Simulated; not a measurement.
The numbers below are computed, except where a source is named.
Neutral copernicium, configuration [Rn] 5f14 6d10 7s2 (a chosen configuration; the ground configuration is not known).

Code: a radial shooting solver on a logarithmic mesh with Libxc functionals. Model: scalar-relativistic Kohn-Sham, exchange-only B88, spin-unpolarised, spherical densities, finite nucleus; Fermi nuclear charge, rms radius 6.07 fm (estimated from 0.836 A^(1/3) + 0.57 fm).

Energy parts (eV):
total: -1276335.11
kinetic: 1689128.85
electron-nucleus: -3401887.72
Hartree: 454871.63
exchange: -18447.87

Orbitals (lengths in bohr, moments of r in powers of bohr; r(max) is where P^2 peaks):
orbital  occ.  eigenvalue (eV)    r(max)      <r^2>
1s          2        -192159.1  0.005270  0.0001406
2s          2        -39111.24   0.03430   0.002044
2p          6        -29389.62   0.03185   0.002130
3s          2        -10473.88   0.09934    0.01331
3p          6        -7880.461    0.1079    0.01600
3d         10        -6303.991   0.08950    0.01368
4s          2        -2983.650    0.2203    0.05948
4p          6        -2144.609    0.2467    0.07542
4d         10        -1544.935    0.2496    0.08140
4f         14        -988.0904    0.2103    0.07360
5s          2        -767.7998    0.4390     0.2295
5p          6        -488.6830    0.5033     0.3087
5d         10        -270.6177    0.5537     0.3968
6s          2        -134.5742    0.8714     0.9575
5f         14         -71.3590    0.6126     0.5856
6p          6         -60.0792     1.060      1.525
7s          2          -8.3771     2.077      7.065
6d         10          -7.0634     1.392      3.674

The highest occupied level is 6d at -7.063 eV. Summed over all electrons, <r^2> = 79.10 bohr^2, which gives a Langevin (diamagnetic) susceptibility term of -62.6 x 10^-6 cm^3/mol.

The run behind this took 0.25 s on one thread (processor not recorded).
